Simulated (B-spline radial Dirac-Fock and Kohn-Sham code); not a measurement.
Relativistic shifts of the levels of Lr³¹⁺

System: Lr³¹⁺ in the configuration [Xe] 4f14 5d4.

Both columns are ΔSCF binding energies of the configuration average from a B-spline atomic structure program: non-relativistic Hartree-Fock with a point nucleus, and Dirac-Fock with a finite nucleus and the Coulomb interaction alone, averaged over the two j levels with weights 2j+1.

```tsv
shell	Hartree-Fock (eV)	Dirac-Fock (eV)	shift (eV)	shift (%)
1s	128627.7	155014.0	+26386.38	+20.51
2s	23748.9	31208.9	+7460.02	+31.41
2p	23064.0	25671.8	+2607.85	+11.31
3s	6949.2	8913.4	+1964.22	+28.27
3p	6608.0	7372.6	+764.61	+11.57
3d	5977.4	5952.1	-25.36	-0.42
4s	2535.1	3108.0	+572.93	+22.60
4p	2369.6	2589.5	+219.88	+9.28
4d	2061.5	2055.6	-5.86	-0.28
4f	1633.1	1575.8	-57.23	-3.50
5s	1184.2	1366.4	+182.21	+15.39
5p	1104.8	1173.9	+69.11	+6.26
5d	971.5	970.6	-0.89	-0.09
```

Relativity binds 1s, 2s, 2p, 3s, 3p, 4s, 4p, 5s, 5p more strongly, among those listed most of all 2s in relative terms, and 3d, 4d, 4f, 5d more weakly, because the contracted s and p shells screen the nucleus better.

Values without a named source are computed, but for edge energies of neutral atoms, which are taken from tables.
